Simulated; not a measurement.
Species: Og. Configuration: [Rn] 5f14 6d10 7s2 7p6 (a chosen configuration; the ground configuration is not known). All-electron calculation, Dirac Kohn-Sham, PBE, spin-unpolarised, spherical densities, finite nucleus; Fermi nuclear charge, rms radius 6.14 fm (estimated from 0.836 A^(1/3) + 0.57 fm). Program: a radial shooting solver on a logarithmic mesh with Libxc functionals.

Normalised radial functions P(r) = r R(r) (large component), r in bohr:

```
   r/bohr * 6p3/2 (the largest magnitude, 1.18, reaches the edge; | marks zero)
0.0009489                             *
 0.001114                             *
 0.001296                             *
 0.001521                             *
 0.001785                             *
 0.002095                             *
 0.002458                             *
 0.002885                             |*
 0.003386                             |*
 0.003973                             |*
 0.004662                             |*
 0.005471                             | *
 0.006421                             | *
 0.007535                             |  *
 0.008772                             |  *
  0.01029                             |   *
  0.01208                             |   *
  0.01418                             |    *
  0.01664                             |     *
  0.01952                             |     *
  0.02291                             |     *
  0.02688                             |     *
  0.03155                             |    *
  0.03702                             |  *
  0.04345                             |*
  0.05099                           * |
  0.05983                        *    |
  0.06965                      *      |
  0.08174                     *       |
  0.09592                      *      |
   0.1126                         *   |
   0.1321                             | *
    0.155                             |      *
   0.1819                             |          *
   0.2135                             |         *
   0.2505                             |    *
    0.294                          *  |
    0.345                 *           |
   0.4049             *               |
   0.4751                *            |
   0.5531                         *   |
   0.6491                             |       *
   0.7617                             |                   *
   0.8939                             |                         *
    1.049                             |                          *
    1.231                             |                      *
    1.445                             |               *
    1.695                             |         *
    1.989                             |    *
    2.334                             | *
     2.74                             |*
    3.215                             *
    3.743                             *
    4.392                             *
    5.154                             *
    6.048                             *
    7.098                             *
    8.329                             *
    9.775                             *
```

6p3/2: eigenvalue -96.575 eV, 4 radial nodes at r = 0.0454, 0.126, 0.277, 0.584 bohr, <r> = 1.06 bohr, 90 % of the charge inside 1.49 bohr.

Run time: the calculation behind this took 0.17 s (wall time) on one thread (processor not recorded).
